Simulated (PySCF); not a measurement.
Geometry (Å), X unknown:
| atom | x | y | z |
| --- | --- | --- | --- |
| C1 | -1.41 | 0.01 | 0.42 |
| O2 | -0.17 | -0.57 | 0.17 |
| Si3 | 1.22 | 0.13 | -0.23 |
| X4 | 2.68 | -1.82 | -0.42 |
| H5 | -2.11 | -0.79 | 0.66 |
| H6 | -1.35 | 0.70 | 1.26 |
| H7 | -1.77 | 0.55 | -0.46 |
| H8 | 1.74 | 1.00 | 0.81 |
| H9 | 1.17 | 0.80 | -1.52 |

Total charge 0, multiplicity 1, GFN2-xTB geometry.

GIAO shieldings of the other atoms, PBE, x2c-TZVPall-2c with free s on X and pcSseg-1 elsewhere, two-component X2C with screened spin–orbit coupling, gas phase (PySCF).

```json
{"atoms": "O2", "spin-free (ppm)": "305.6", "with spin–orbit (ppm)": "311.5"}
{"atoms": "C1", "spin-free (ppm)": "127.1", "with spin–orbit (ppm)": "127.0"}
{"atoms": "H5/H6/H7", "spin-free (ppm)": "27.60", "with spin–orbit (ppm)": "27.62"}
{"atoms": "H8/H9", "spin-free (ppm)": "25.40", "with spin–orbit (ppm)": "25.43"}
```

The difference holds spin–orbit coupling.

What is X, and roughly what is its own shielding with spin–orbit coupling?

Results:

X is iodine (I); σ = 5715 ppm at X4. The compound is SMILES CO[SiH2]I, CH₅IOSi.

Cost: of two timed runs behind this (inputs of 9 atoms), the shorter took 12 s of wall time and the longer 31 s, on one thread of Intel Xeon 6975P-C. The hosts were shared with other jobs, which can slow a run.
